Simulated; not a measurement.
Results of a calculation; reference values are marked as such.
All-electron atom: Po IV in [Hg] 6p1. Level of theory: scalar-relativistic Kohn-Sham, LDA (Slater exchange, Perdew-Wang correlation), spin-polarised, spherical densities, point nucleus; open shells are filled with parallel spins first (spin-orbit coupling, left out, can overturn this in heavy ions) (a radial shooting solver on a logarithmic mesh with Libxc functionals).

Radial electron density D(r) = 4 pi r^2 rho(r):

```
   r/bohr * D(r) (the largest magnitude, 160, reaches the edge; | marks zero)
 0.003103 |                   *
 0.003612 |                      *
 0.004171 |                          *
 0.004856 |                             *
 0.005653 |                                 *
 0.006529 |                                   *
 0.007601 |                                      *
 0.008849 |                                       *
   0.0103 |                                        *
   0.0119 |                                       *
  0.01385 |                                      *
  0.01612 |                                    *
  0.01862 |                                   *
  0.02168 |                                   *
  0.02524 |                                     *
  0.02938 |                                         *
  0.03393 |                                              *
   0.0395 |                                                   *
  0.04598 |                                                      *
   0.0531 |                                                     *
  0.06182 |                                                  *
  0.07197 |                                             *
  0.08378 |                                          *
  0.09676 |                                            *
   0.1126 |                                                *
   0.1311 |                                                   *
   0.1514 |                                                 *
   0.1763 |                                         *
   0.2053 |                                 *
   0.2389 |                             *
    0.276 |                               *
   0.3213 |                                  *
    0.374 |                                 *
   0.4319 |                           *
   0.5028 |                   *
   0.5854 |             *
   0.6815 |          *
    0.787 |         *
   0.9162 |        *
    1.067 |      *
    1.232 |    *
    1.434 |  *
    1.669 | *
    1.944 |*
    2.245 |*
    2.613 *
    3.042 *
    3.513 *
     4.09 *
    4.761 *
    5.543 *
    6.401 *
```

D(r) has 4 maxima, at r = 0.0101, 0.0479, 0.133, 0.340 bohr, and minima at 0.0199, 0.0851, 0.241 bohr, inside which lie 1.86, 10.93, 30.05 electrons.

Cost: the calculation behind this needed 0.24 s of wall time on one thread (processor not recorded).
